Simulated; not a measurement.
Excited configurations of Es IV: one electron is placed in a higher orbital outside [Rn] 5f9. The ground configuration is [Rn] 5f10. All-electron calculation, Dirac Kohn-Sham, PBE, spin-unpolarised, spherical densities, finite nucleus; open shells are shared between the two j in proportion to 2j + 1; Fermi nuclear charge, rms radius 5.85 fm (estimated from 0.836 A^(1/3) + 0.57 fm). Program: a radial shooting solver on a logarithmic mesh with Libxc functionals. Excitation = E - E(ground); binding = E(ion) - E, where the ion is the core of charge +4; n* = 4/sqrt(2 binding) in atomic units, and the quantum defect is n - n*. Eigenvalue and <r> are those of j = l + 1/2.

| outer orbital | excitation (eV) | binding (eV) | n* | quantum defect | eigenvalue (eV) | <r> (bohr) |
|---|---|---|---|---|---|---|
| 6d | 11.637 | 29.955 | 2.696 | 3.304 | -24.564 | 2.299 |
| 6f | 27.730 | 13.862 | 3.963 | 2.037 | -11.558 | 4.437 |
| 7s | 11.632 | 29.959 | 2.696 | 4.304 | -26.203 | 2.888 |
| 7p | 18.975 | 22.617 | 3.102 | 3.898 | -18.824 | 3.706 |
| 7d | 26.569 | 15.023 | 3.807 | 3.193 | -13.019 | 4.963 |
| 7f | 32.463 | 9.129 | 4.883 | 2.117 | -7.919 | 7.669 |

The Delta-SCF ionisation energy is 41.592 eV (NIST Atomic Spectra Database: 38.8 eV, semi-empirical). Self-interaction in the functional shifts the binding energies and quantum defects, so they are the method's values and not measured ones. Spin polarisation and multiplet splitting are left out, so open shells lie too high by an amount that depends on their filling. Sharing an open shell by 2j + 1 raises it above the true ground level by a part of the spin-orbit splitting, which enters the differences from NIST.

Beside tabulated values, note that spin-unpolarised runs miss the spin-polarisation part of the exchange energy of open shells.

Cost: 8 timed runs behind this needed 0.24 to 0.31 s of wall time each (median 0.29 s), on one thread (processor not recorded).
